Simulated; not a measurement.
At XI, 75 electrons, occupied as [Xe] 4f14 5d7. All-electron calculation, scalar-relativistic Kohn-Sham, PBE, spin-unpolarised, spherical densities, finite nucleus; Fermi nuclear charge, rms radius 5.5391 fm. Program: a radial shooting solver on a logarithmic mesh with Libxc functionals.

Unscreened Slater integrals over Kohn-Sham orbitals (cm^-1). Empty in this configuration: 6s.

| integral | value |
|---|---|
| F0(5d,5d) | 192580 |
| F2(5d,5d) | 103200 |
| F4(5d,5d) | 70434 |
| F0(5d,5p) | 207040 |
| F2(5d,5p) | 108760 |
| G1(5d,5p) | 134910 |
| G3(5d,5p) | 85247 |
| F0(5d,5s) | 215320 |
| G2(5d,5s) | 94594 |
| F0(5d,4f) | 242910 |
| F2(5d,4f) | 65536 |
| F4(5d,4f) | 31916 |
| G1(5d,4f) | 19719 |
| G3(5d,4f) | 20152 |
| G5(5d,4f) | 16639 |
| F0(5d,6s) | 145730 |
| G2(5d,6s) | 27811 |
| F0(5p,5p) | 226550 |
| F2(5p,5p) | 122960 |
| F0(5p,5s) | 238450 |
| G1(5p,5s) | 159880 |
| F0(5p,4f) | 278160 |
| F2(5p,4f) | 87585 |
| G2(5p,4f) | 29396 |
| G4(5p,4f) | 26214 |
| F0(5p,6s) | 150720 |
| G1(5p,6s) | 14871 |
| F0(5s,5s) | 253310 |
| F0(5s,4f) | 304840 |
| G3(5s,4f) | 37686 |
| F0(5s,6s) | 153670 |
| G0(5s,6s) | 9240.3 |
| F0(4f,4f) | 480500 |
| F2(4f,4f) | 244180 |
| F4(4f,4f) | 156780 |
| F6(4f,4f) | 113880 |
| F0(4f,6s) | 165460 |
| G3(4f,6s) | 6964.5 |
| F0(6s,6s) | 126510 |

Derived for the open shells (J is the average intra-shell exchange parameter used in DFT+U). 5d: Racah B = F2/49 - 5 F4/441 = 1308 cm^-1, C = 35 F4/441 = 5590 cm^-1, C/B = 4.27, F4/F2 = 0.682, J = (F2 + F4)/14 = 12400 cm^-1.

Cost: the run behind this took 0.14 s of wall time on one thread (processor not recorded).
